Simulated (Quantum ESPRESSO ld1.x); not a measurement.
Input file for ld1.x (Quantum ESPRESSO 7.5):

```
 &input
    atom='Cf',
    iswitch=1,
    rel=1,
    dft='REVPBE',
    config='[Hg] 5f3 6p0 7s0',
    verbosity='high',
    prefix='ld1',
    max_out_wfc=37,
    file_charge='ld1.rho',
 /
```

Output (excerpt):

```
     Program LD1 v.7.5 starts

     --------------------------- All-electron run ----------------------------

     scalar relativistic calculation

     atomic number is 98.00
     dft =REVPBE   lsd =0 sic =0 latt =0  beta=0.20 tr2=1.0E-14
     Exchange-correlation= REVPBE
                           (   1   4   4   4   0   0   0)
     mesh =2149 r(mesh) =  99.38811 a.u. xmin = -8.00 dx = 0.00800
     1 Ry =  13.60569312 eV, c = 137.03599908

     n l     nl                  e(Ry)          e(Ha)          e(eV)
     1 0     1S 1( 2.00)  -10005.141568066   -5002.570784033-136126.8858272
     2 0     2S 1( 2.00)   -1934.453874758    -967.226937379 -26319.5857805
     2 1     2P 1( 6.00)   -1569.431485295    -784.715742648 -21353.2031665
     3 0     3S 1( 2.00)    -513.819007901    -256.909503951  -6990.8637423
     3 1     3P 1( 6.00)    -414.091265336    -207.045632668  -5633.9986811
     4 0     4S 1( 2.00)    -150.963375952     -75.481687976  -2053.9613660
     4 1     4P 1( 6.00)    -118.479063335     -59.239531667  -1611.9897772
     3 2     3D 1(10.00)    -336.638614848    -168.319307424  -4580.2016870
     5 0     5S 1( 2.00)     -50.020076634     -25.010038317   -680.5578127
     5 1     5P 1( 6.00)     -39.499136148     -19.749568074   -537.4131251
     4 2     4D 1(10.00)     -88.967612455     -44.483806227  -1210.4660329
     6 0     6S 1( 2.00)     -21.814587188     -10.907293594   -296.8025789
     5 2     5D 1(10.00)     -29.177439222     -14.588719611   -396.9792842
     4 3     4F 1(14.00)     -58.790323410     -29.395161705   -799.8830989
     5 3     5F 1( 3.00)     -19.158099988      -9.579049994   -260.6592293
     6 1     6P 1( 0.00)     -18.253068633      -9.126534317   -248.3456504
     7 0     7S 1( 0.00)     -12.456646163      -6.228323081   -169.4813050

     final scf error:  1.5E-15 reached in  37 iterations

     Etot =  -65764.658056 Ry,  -32882.329028 Ha, -894773.755846 eV

     Ekin =   79917.089193 Ry,   39958.544597 Ha, 1087327.390848 eV
     Encl = -167096.784339 Ry,  -83548.392169 Ha,-2273467.569553 eV
     Eh   =   22454.610881 Ry,   11227.305441 Ha,  305510.544846 eV
     Exc  =   -1039.573792 Ry,    -519.786896 Ha,  -14144.121988 eV
```

Run on one thread of a shared host, so times are rough (Intel(R) Xeon(R) Processor @ 2.60GHz): 0.86 s of CPU time, 0.89 s wall, 37 iterations on 2149 mesh points.
